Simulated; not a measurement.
Results of a calculation; reference values are marked as such.
K III, 17 electrons, occupied as [He] 2s2 2p4 3s2 3p5 3d2 (not the ground configuration).

Code: a radial shooting solver on a logarithmic mesh with Libxc functionals. Model: non-relativistic Kohn-Sham, PBE, spin-polarised, spherical densities, point nucleus; open shells are filled with parallel spins first.

Energy parts (hartree):
| part | energy |
|---|---|
| total | -575.43149 |
| kinetic | 574.86985 |
| electron-nucleus | -1336.91624 |
| Hartree | 217.04418 |
| exchange-correlation | -30.42928 |

Orbitals (lengths in bohr, moments of r in powers of bohr; r(90%) holds 90 % of the orbital's charge):
| orbital | occ. | eigenvalue (hartree) | r(90%) | <r^4> | <1/r> | <r^2> |
|---|---|---|---|---|---|---|
| 1s up | 1 | -133.4326 | 0.145 | 0.0002036 | 18.55 | 0.008915 |
| 1s down | 1 | -133.2167 | 0.145 | 0.0002023 | 18.57 | 0.008887 |
| 2s up | 1 | -15.93717 | 0.581 | 0.04812 | 3.931 | 0.1660 |
| 2s down | 1 | -15.52202 | 0.584 | 0.04930 | 3.904 | 0.1678 |
| 2p up | 3 | -13.62376 | 0.543 | 0.03721 | 3.866 | 0.1353 |
| 2p down | 1 | -13.15191 | 0.548 | 0.03864 | 3.843 | 0.1376 |
| 3s up | 1 | -2.45767 | 1.69 | 3.504 | 1.238 | 1.481 |
| 3s down | 1 | -2.30379 | 1.72 | 3.755 | 1.219 | 1.527 |
| 3p up | 3 | -1.81350 | 1.83 | 4.780 | 1.143 | 1.673 |
| 3p down | 2 | -1.66308 | 1.88 | 5.334 | 1.118 | 1.757 |
| 3d up | 2 | -0.81347 | 2.33 | 13.01 | 0.9253 | 2.432 |
| 3d down | 0 | -0.68570 | 2.53 | 18.00 | 0.8711 | 2.833 |

The highest occupied level is 3d up at -22.136 eV. Virial ratio -V/T = 2.00098. Spin moment in Bohr magnetons: 5. The electron density at the nucleus is 4592 e/bohr^3. The density falls to 0.001 e/bohr^3 at r = 3.16 bohr. Summed over all electrons, <r^2> = 17.30 bohr^2, which gives a Langevin (diamagnetic) susceptibility term of -13.7 x 10^-6 cm^3/mol.

Run time: the run behind this took 0.1 s of wall time on one thread (processor not recorded).
